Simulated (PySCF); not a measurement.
Isomers of C6H8O3, mass 128.047 u with the commonest isotopes. Method: PBE0-D3(BJ)/def2-SVP geometry optimisation, gas phase in PySCF. One conformer each, none proved a minimum here; rigid rotors.

Question: Order these by out-of-plane moment Σ m c² = (Ia + Ib − Ic)/2, smallest first.
A. `[O:1]=[CH:2][O:3][C@@H:4]1[CH2:5][CH:6]=[CH:7][O:8][CH2:9]1` with O1–C2–O3–C4 0°, C2–O3–C4–C5 -118°, O3–C4–C5–C6 -160°, C4–C5–C6–C7 12°, C6–C7–O8–C9 14°, C7–O8–C9–C4 -45°
B. `[CH3:1][C:2]1=[CH:3][C@@H:4]([O:5][CH:6]=[O:7])[O:8][CH2:9]1` with C3–C4–O5–C6 -145°, C4–O5–C6–O7 4°, C2–C3–C4–O5 -108°, C3–C4–O8–C9 -13°, C4–O8–C9–C2 12°, C1–C2–C9–O8 175°
C. `[CH2:1]=[CH:2][O:3]/[CH:4]=[CH:5]\[C:6](=[O:7])[O:8][CH3:9]` with C1–C2–O3–C4 180°, C2–O3–C4–C5 179°, C4–C5–C6–O7 1°, C5–C6–O8–C9 180°

Answer: C (1.61 u·Å²), B (28.04 u·Å²), A (40.70 u·Å²).

Question: Order these by dipole moment, smallest first.
A. `[O:1]=[CH:2][O:3][C@@H:4]1[CH2:5][CH:6]=[CH:7][O:8][CH2:9]1` with O1–C2–O3–C4 0°, C2–O3–C4–C5 -118°, O3–C4–C5–C6 -160°, C4–C5–C6–C7 12°, C6–C7–O8–C9 14°, C7–O8–C9–C4 -45°
B. `[CH2:1]=[CH:2][O:3]/[CH:4]=[CH:5]\[C:6](=[O:7])[O:8][CH3:9]` with C1–C2–O3–C4 180°, C2–O3–C4–C5 179°, C4–C5–C6–O7 1°, C5–C6–O8–C9 180°
C. `[CH3:1][C:2]1=[CH:3][C@@H:4]([O:5][CH:6]=[O:7])[O:8][CH2:9]1` with C3–C4–O5–C6 -145°, C4–O5–C6–O7 4°, C2–C3–C4–O5 -108°, C3–C4–O8–C9 -13°, C4–O8–C9–C2 12°, C1–C2–C9–O8 175°

Answer: A (1.97 D), B (2.41 D), C (4.01 D).

Question: Order these by rotational constant B, smallest first.
A. `[CH2:1]=[CH:2][O:3]/[CH:4]=[CH:5]\[C:6](=[O:7])[O:8][CH3:9]` with C1–C2–O3–C4 180°, C2–O3–C4–C5 179°, C4–C5–C6–O7 1°, C5–C6–O8–C9 180°
B. `[O:1]=[CH:2][O:3][C@@H:4]1[CH2:5][CH:6]=[CH:7][O:8][CH2:9]1` with O1–C2–O3–C4 0°, C2–O3–C4–C5 -118°, O3–C4–C5–C6 -160°, C4–C5–C6–C7 12°, C6–C7–O8–C9 14°, C7–O8–C9–C4 -45°
C. `[CH3:1][C:2]1=[CH:3][C@@H:4]([O:5][CH:6]=[O:7])[O:8][CH2:9]1` with C3–C4–O5–C6 -145°, C4–O5–C6–O7 4°, C2–C3–C4–O5 -108°, C3–C4–O8–C9 -13°, C4–O8–C9–C2 12°, C1–C2–C9–O8 175°

Answer: A (702.7 MHz), C (915.9 MHz), B (1033 MHz).

```
              SMILES  point group  Ia (u·Å²)  Ib (u·Å²)  Ic (u·Å²)      κ  μa (D)  μb (D)  μc (D)
    C=CO/C=C\C(=O)OC            –      93.40     719.21     809.40  -0.97    0.98    2.20    0.04
CC1=C[C@@H](OC=O)OC1           C1     104.62     551.76     600.29  -0.96    3.65    1.30    1.03
  O=CO[C@@H]1CC=COC1           C1     135.17     489.17     542.93  -0.93    0.59    0.74    1.73
```

Run times: 3 timed runs behind this (PBE0-D3(BJ)/def2-SVP geometry optimisation; inputs of 17 atoms) took 59 s to 2.5 min of wall time each, on one thread of AMD EPYC 9R45 (where recorded). Some hosts were shared, so the times are rough.
